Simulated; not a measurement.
Basis-set series for C5H13InO, SMILES `C[O][In]([CH3])[CH](C)C`. Charge 0, multiplicity 1. In: def2 effective core potential. Geometry: relaxed with PBE0-D4/def2-TZVP. It is one conformer, not always the lowest.

```xyz
20

C     1.4014    0.3680   -2.5547
O     0.4074    0.1367   -1.6077
In    0.6882    0.1326    0.3847
C     2.7353    0.5366    0.8824
C    -1.2746   -0.2962    1.1862
C    -1.7328   -1.6636    0.6953
C    -2.2454    0.7969    0.7582
H     1.5079   -0.4938   -3.2291
H     1.1522    1.2380   -3.1791
H     2.3963    0.5598   -2.1205
H     2.8908    0.5518    1.9606
H     3.3716   -0.2317    0.4395
H     3.0236    1.5027    0.4645
H    -1.2001   -0.3087    2.2773
H    -2.7507   -1.8759    1.0476
H    -1.7509   -1.7093   -0.3969
H    -1.0918   -2.4749    1.0517
H    -2.2902    0.8859   -0.3306
H    -1.9783    1.7779    1.1613
H    -3.2599    0.5673    1.1091
```

```csv
functional,basis,functions,energy (Eh),HOMO (eV),LUMO (eV)
PBE0-D4,def2-TZVPP,418,-463.49892,-6.81,-0.80
PBE0-D4,def2-QZVPP,814,-463.51675,-6.85,-0.83
ωB97M-V,def2-TZVPP,418,-463.61737,-9.03,0.51
ωB97M-V,def2-QZVPP,814,-463.63491,-9.04,0.39
```

Task: Give the rows for def2-SVP. (An estimate is asked.)

Result: the program gave:
```csv
functional,basis,functions,energy (Eh),HOMO (eV),LUMO (eV)
PBE0-D4,def2-SVP,175,-463.17959,-6.66,-0.68
ωB97M-V,def2-SVP,175,-463.28123,-9.00,0.83
```

Positive LUMOs are unbound and depend on the basis.

Wall times of runs on this molecule (20 atoms): PBE0-D4/def2-TZVPP single point, 3 s; B97M-V/def2-TZVPP single point, 5.5 s; wB97M-V/def2-TZVPP single point, 11 s; PBE0-D4/def2-TZVP relaxation, 45 s. They ran on one NVIDIA H100 GPU, with 2 threads of AMD EPYC 7R13. The hosts and some GPUs were shared, and the program was a development build.
